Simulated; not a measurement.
Reactions of C4H7F, SMILES `CC(C)=CF`.

Program: an electronic-structure code. Geometries: PBE0-D4/def2-TZVP. ΔE: electronic, gas phase. CCSD(T)/CBS adds triple-zeta CCSD(T) − MP2 to the extrapolated MP2 energy (def2 sets, frozen cores). This one scheme is used for every species. Double bonds are as drawn, so ΔE can hold a change between cis and trans. DFT in def2-TZVPP. Elements past krypton have def2 core potentials. For In, Se outer-core shells are correlated without core-valence functions, which leaves a few kJ/mol of doubt a bond. Scalar relativity is left out up to krypton. Each species was taken in one conformer, which may not be the lowest.

| reaction | CCSD(T)/CBS(def2) (kcal/mol) |
| --- | --- |
| `CC(C)=CF` + CH₃OH → `C/C(=C/F)CO` + CH₄ | -3.7 |
| `CC(C)=CF` + `N[Si](N)(F)F` → `CN[Si](N)(F)F` + `C/C=C\F` | 12.7 |
| `CC(C)=CF` + `O[SiH](F)[SeH]` → `CO[SiH](F)[SeH]` + `C/C=C\F` | 17.1 |
| `CC(C)=CF` + `C[NH][InH][OH]` → `C[N](C)[InH][OH]` + `C/C=C\F` | ? |
| `CC(C)=CF` + `C=C(N)Cl` → `C/C=C(\N)Cl` + `C/C=C\F` | 1.5 |

Task: Fill in the missing values. (Best estimate.)

Result: the program gave: `CC(C)=CF` + `C[NH][InH][OH]` → `C[N](C)[InH][OH]` + `C/C=C\F`: +8.5 kcal/mol.

Largest T1 diagnostic: 0.016, for `C[N](C)[InH][OH]`.

Wall-clock times of runs on species here: CCSD(T)/def2-TZVPP single point (13 runs), 0.55 s to 7.1 min each. They ran on 2 to 4 threads of various AMD EPYC, Arm Neoverse and Intel Xeon processors (where recorded), plus one NVIDIA H100 GPU for one of the runs. Some shared hosts and GPUs; development build.
